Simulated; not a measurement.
Relaxation of C2H6Cl2FGa (12 atoms, charge 0, multiplicity 1), to a largest force component of 0.03 eV/Å in at most 50 steps.

Theory: RKS PBE/def2-SVP.

```xyz
12
Properties=species:S:1:pos:R:3:forces:R:3
Ga -0.033 0.176 0.153 0.00 -0.14 -0.03
C 0.084 0.126 2.131 -0.01 -0.01 -0.04
H -0.864 -0.328 2.498 -0.01 0.00 0.03
H 0.919 -0.573 2.344 0.04 0.01 0.07
C 0.319 1.489 2.798 0.02 -0.02 -0.07
H 0.493 1.377 3.888 -0.02 0.01 0.01
H 1.207 2.000 2.373 0.00 0.01 0.03
H -0.552 2.162 2.665 0.02 0.01 0.00
Cl 1.732 0.295 -1.102 -0.01 -0.02 0.05
Cl -1.894 0.397 -0.931 -0.03 -0.02 0.03
F -0.230 -2.583 0.993 0.07 0.05 -0.44
H -0.343 -2.123 1.794 -0.06 0.11 0.36
```

Problem. Where does it end, and by what steps?

Solution. The run converged. After 26 steps the energy has fallen by 0.459 eV; H12 moved furthest, 1.85 Å.

```
step  energy less start (eV)  largest force component (eV/Å)  accepted
   0                  0.0000                           0.435       yes
   1                 -0.0304                           1.466       yes
   2                 -0.1128                           0.765       yes
   3                 -0.1184                           0.667       yes
   4                 -0.1521                           0.509       yes
   5                 -0.1606                           0.298       yes
   6                 -0.1633                           0.118       yes
   7                 -0.1651                           0.200       yes
   8                 -0.1665                           0.217       yes
   9                 -0.1616                           0.800        no
  10                 -0.1708                           0.129       yes
  11                 -0.1734                           0.395       yes
  12                 -0.1770                           0.701       yes
  13                 -0.2057                           0.158       yes
  14                 -0.2197                           0.107       yes
  15                 -0.2190                           1.790        no
  16                 -0.2389                           0.253       yes
  17                 -0.2625                           0.428       yes
  18                 -0.3016                           0.880       yes
  19                 -0.3561                           1.373       yes
  20                 -0.4279                           0.590       yes
  21                 -0.4449                           0.370       yes
  22                 -0.4532                           0.067       yes
  23                 -0.4540                           0.169       yes
  24                 -0.4565                           0.079       yes
  25                 -0.4582                           0.046       yes
  26                 -0.4586                           0.013       yes
```

```xyz
12
Properties=species:S:1:pos:R:3
Ga 0.110 -0.231 0.575
C 0.251 0.197 2.494
H -0.638 -0.256 2.980
H 1.142 -0.349 2.869
C 0.350 1.700 2.787
H 0.430 1.888 3.879
H 1.240 2.159 2.311
H -0.541 2.253 2.427
Cl 1.645 0.069 -0.928
Cl -1.934 -0.417 -0.375
F -0.188 -2.421 0.510
H -1.029 -2.176 0.074
```

Whether the end is a true minimum wasn't checked by a vibrational analysis.

The run took 27 s on 4 threads of Intel(R) Xeon(R) 6975P-C (Granite Rapids), with other jobs on the host, peak memory 0.24 GiB.
